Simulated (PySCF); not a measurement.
# Partial charges of `[SiH3]O[SiH2]O[SiH2]n1ccnc1`

Compound: C3H10N2O2Si3.
Structure used (PBE0-D3(BJ)/def2-SVP), in Å, numbered top down from 1:
```
atom  x, y, z in Å
Si1   -1.6882   -0.1951    1.7393
O2    -1.6409    0.7069    0.3477
Si3   -1.3583    1.3964   -1.1047
O4    -0.1128    0.6228   -1.8843
Si5    1.0007   -0.5792   -1.9404
N6     1.3548   -1.1321   -0.2918
C7     1.7648   -0.3597    0.7805
C8     1.9159   -1.2236    1.8358
N9     1.6137   -2.5023    1.4525
C10    1.2841   -2.4170    0.1920
H11   -0.9214    0.5005    2.8114
H12   -3.1153   -0.3137    2.1616
H13   -1.1330   -1.5525    1.4825
H14   -2.5688    1.2820   -1.9593
H15   -0.9495    2.8126   -0.9145
H16    0.5040   -1.7897   -2.6436
H17    2.2378   -0.0374   -2.5544
H18    1.9124    0.7151    0.6974
H19    2.2250   -0.9864    2.8532
H20    0.9770   -3.2507   -0.4408
```

Density: PBE0/pcSseg-1 (PySCF); schemes: Mulliken, IAO, Hirshfeld and ESP-fitted. One conformer (not necessarily the lowest) at the PBE0-D3(BJ)/def2-SVP geometry, without solvent, vibrations or thermal averaging.

Atoms with like bonding are taken together and averaged. Do the Mulliken, IAO, Hirshfeld and ESP-fitted schemes agree on where the charge is lowest?

The schemes don't all agree: Mulliken O4 (-0.752); IAO O2 (-0.876); Hirshfeld O4 (-0.308); ESP-fitted C7 (-0.582).

At which atom do the 4 schemes differ most?

At N6: from -0.696 (Mulliken) to +0.065 e (ESP-fitted), 0.761 e apart.

Which atoms carry the highest charge in the Mulliken, IAO, Hirshfeld and ESP-fitted schemes?

All schemes agree: Mulliken Si3 (+1.036); IAO Si3 (+1.199); Hirshfeld Si3 (+0.466); ESP-fitted Si3 (+0.657).

Tabulate the Mulliken, IAO, Hirshfeld and ESP-fitted charges.

In e; atoms taken as equivalent share a row and are averaged (×n: the atom named and its like, n in all):

```tsv
atom	environment	Mulliken	IAO	Hirshfeld	ESP-fitted
Si1	oxygen-bound silicon	+0.728	+0.852	+0.377	+0.593
O2	siloxane oxygen	-0.741	-0.876	-0.307	-0.436
Si3	oxygen-bound silicon	+1.036	+1.199	+0.466	+0.657
O4	siloxane oxygen	-0.752	-0.873	-0.308	-0.405
Si5	oxygen-bound silicon	+0.997	+1.103	+0.463	+0.500
N6	pyrrole-type nitrogen	-0.696	-0.372	-0.110	+0.065
C7	aromatic CH next to a ring nitrogen	+0.043	-0.144	-0.033	-0.582
C8	aromatic CH next to a ring nitrogen	-0.001	-0.090	-0.031	+0.273
N9	pyridine-type nitrogen	-0.394	-0.320	-0.203	-0.557
C10	aromatic CH next to a ring nitrogen	+0.284	+0.038	+0.043	+0.167
H11/H12/H13	Si–H hydrogen	-0.109	-0.135	-0.080	-0.118
H14/H15	Si–H hydrogen	-0.142	-0.160	-0.079	-0.115
H16/H17	Si–H hydrogen	-0.115	-0.138	-0.069	-0.083
H18	aromatic hydrogen	+0.111	+0.162	+0.061	+0.276
H19	aromatic hydrogen	+0.104	+0.161	+0.057	+0.092
H20	aromatic hydrogen	+0.120	+0.162	+0.062	+0.106
```

Mean size of the charges over all atoms: IAO 0.368 e, Mulliken 0.342 e, ESP-fitted 0.273 e, Hirshfeld 0.153 e. Each set sums to the total charge, 0, to within 0.001 e. The Hirshfeld scheme weights the molecular density at each point by an atom's share of the summed free-atom densities.

Some averages cover members that differ in this geometry: H11/H12/H13, ESP-fitted -0.131 to -0.101 e.

How closely do the schemes follow one another over all atoms?

Correlation coefficient and root-mean-square difference: IAO with Hirshfeld 0.99, 0.314 e; Mulliken with IAO 0.97, 0.125 e; Mulliken with Hirshfeld 0.97, 0.282 e; Hirshfeld with ESP-fitted 0.86, 0.191 e; IAO with ESP-fitted 0.84, 0.296 e; Mulliken with ESP-fitted 0.79, 0.295 e.

Sum the charges by element.

```
element  atoms  Mulliken     IAO  Hirshfeld  ESP-fitted
     Si      3    +2.761  +3.154     +1.307      +1.751
      O      2    -1.493  -1.750     -0.615      -0.840
      N      2    -1.090  -0.692     -0.313      -0.492
      C      3    +0.327  -0.197     -0.022      -0.142
      H     10    -0.505  -0.515     -0.357      -0.276
```

How many electrons does the Mulliken scheme count on C10?

Z − q = 6 − (+0.284) = 5.716.

These values come from a run that also computed NMR shieldings. Hardware: an Arm Neoverse V1 with one thread, on a shared host. Cost: 56 s.
